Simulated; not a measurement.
Co, 27 electrons, occupied as [Ar] 3d5 4s2 4p2 (not the ground configuration). All-electron calculation, non-relativistic Kohn-Sham, r2SCAN, spin-polarised, spherical densities, point nucleus; open shells are filled with parallel spins first; meta-GGA in the generalised Kohn-Sham scheme. Program: a radial shooting solver on a logarithmic mesh with Libxc functionals.

Normalised radial functions P(r) = r R(r), r in bohr:

r         3s down   3d up    4s up
0.002448   0.0733  0.0000   0.0227
0.003711   0.1073  0.0000   0.0332
0.005626   0.1542  0.0000   0.0478
0.00846    0.2140  0.0001   0.0663
0.01282    0.2856  0.0004   0.0884
0.01944    0.3536  0.0013   0.1094
0.02924    0.3832  0.0040   0.1185
0.04432    0.3167  0.0123   0.0976
0.06664    0.0929  0.0348   0.0278
0.101     -0.2944  0.0931  -0.0924
0.1531    -0.6397  0.2218  -0.1971
0.2303    -0.5388  0.4489  -0.1570
0.3491     0.2232  0.7598   0.0909
0.525      1.0901  1.0100   0.3259
0.7958     1.1976  1.0019   0.1798
1.206      0.6051  0.7008  -0.3242
1.814      0.1383  0.3362  -0.6895
2.75       0.0123  0.1013  -0.6056
4.169      0.0003  0.0159  -0.2682
6.269      0.0000  0.0010  -0.0544
9.503      0.0000  0.0000  -0.0033

3s down: eigenvalue -114.59 eV, 2 radial nodes at r = 0.0746, 0.317 bohr, <r> = 0.774 bohr, 90 % of the charge inside 1.15 bohr. 3d up: eigenvalue -26.232 eV, 0 radial nodes, <r> = 0.896 bohr, 90 % of the charge inside 1.49 bohr. 4s up: eigenvalue -10.956 eV, 3 radial nodes at r = 0.0743, 0.308, 0.938 bohr, <r> = 2.45 bohr, 90 % of the charge inside 3.67 bohr.

The calculation behind this took 0.21 s on one thread (processor not recorded).
